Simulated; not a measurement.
Neutral hassium, 108 electrons, occupied as [Rn] 5f14 6d6 7s2. Method: Dirac Kohn-Sham, BP86, spin-unpolarised, spherical densities, finite nucleus; open shells fill j = l - 1/2 first; Fermi nuclear charge, rms radius 5.97 fm (estimated from 0.836 A^(1/3) + 0.57 fm); computed with a radial shooting solver on a logarithmic mesh with Libxc functionals.

X-ray form factor f0, the Fourier transform of the density (f0(0) = 108):

sin(theta)/lambda (1/angstrom)  f0 (electrons)
0.05                                   106.530
0.1                                    102.720
0.15                                    97.762
0.2                                     92.548
0.25                                    87.478
0.3                                     82.667
0.4                                     73.905
0.5                                     66.322
0.6                                     59.887
0.8                                     49.932
1                                       42.798
1.25                                    36.310
1.5                                     31.310
2                                       23.478

The run behind this took 0.23 s (wall time) on one thread (processor not recorded).
